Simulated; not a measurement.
Reactions of `[NH2][In]([SH])[O][SiH3]`.

Isolated molecules relaxed with PBE0-D4/def2-TZVP; ΔE leaves out vibrations. CBS: MP2 limit from def2 TZ/QZ plus the TZ coupled-cluster correction, frozen cores. This one scheme is used for every species, atoms too. DFT in def2-TZVPP. No spin–orbit coupling; open shells (•) take unrestricted orbitals. Spin–orbit coupling would lower the free atoms: a little for O, S, Si; strongly for In. def2 core potentials past Kr. For Br, Ge, In, Sc outer-core shells are correlated without core-valence functions, so the limit isn't a true one: a few kJ/mol of doubt a bond, and 10 to 20 or more in all where bonds break to atoms. Scalar relativity is left out up to krypton. One conformer a species, not always the lowest.

```csv
reaction,PBE-D4 (kJ/mol),PBE0-D4 (kJ/mol),ωB97M-V (kJ/mol),MP2/CBS(def2) (kJ/mol),CCSD(T)/CBS(def2) (kJ/mol)
`[NH2][In]([SH])[O][SiH3]` + H–F → `[F][In]([SH])[O][SiH3]` + NH₃,-47,-43,-48,-34,-39
`[NH2][In]([SH])[O][SiH3]` + `F[Si]F` → `[F][In]([SH])[O][SiH3]` + `N[Si]F`,21,23,28,34,32
`[NH2][In]([SH])[O][SiH3]` + HBr → `[NH2][In]([SH])[Br]` + silanol,-92,-99,-93,-92,-88
`[NH2][In]([SH])[O][SiH3]` + HCl → `[NH2][In]([Cl])[O][SiH3]` + H₂S,-20,-22,-26,-21,-23
`[NH2][In]([SH])[O][SiH3]` + H–F → `[NH2][In]([F])[SH]` + silanol,-22,-17,-20,-4,-8
`[NH2][In]([SH])[O][SiH3]` + `[OH][GeH2][F]` → `[NH2][In]([OH])[SH]` + `[F][GeH2][O][SiH3]`,7,8,8,9,9
`[NH2][In]([SH])[O][SiH3]` + `O=C([SiH3])S` → `O=C([SiH3])S[SiH3]` + `[NH2][In]([OH])[SH]`,30,36,45,43,46
`[NH2][In]([SH])[O][SiH3]` + `[OH][Sc]([F])[F]` → `[F][Sc]([F])[O][SiH3]` + `[NH2][In]([OH])[SH]`,-5,-2,0,-2,-3
`[NH2][In]([SH])[O][SiH3]` → 6 H• + In• + N• + O• + S• + Si•,3417,3354,3420,3474,3436
`[NH2][In]([SH])[O][SiH3]` + H₂O → `[OH][In]([SH])[O][SiH3]` + NH₃,-20,-16,-18,-14,-15
```

Largest T1 diagnostic: 0.017, for `O=C([SiH3])S`.

Wall times of runs on species here (2 to 11 atoms): PBE-D4/def2-TZVPP single point (22 runs), 0.2 to 10 s each on 2 to 4 threads; B97M-V/def2-TZVPP single point (20 runs), 0.45 to 28 s each on 2 to 4 threads; CCSD(T)/def2-TZVPP single point (22 runs), 0.25 s to 7.3 min each on 2 to 4 threads, plus one NVIDIA H100 GPU for 3 of the runs; PBE0-D4/def2-TZVP vibrational analysis (19 runs), 0.8 s to 4.4 min each on 2 to 4 threads. They ran on various AMD EPYC, Arm Neoverse and Intel Xeon processors (where recorded). Some hosts and some GPUs were shared, so the times are rough. The program was a development build.
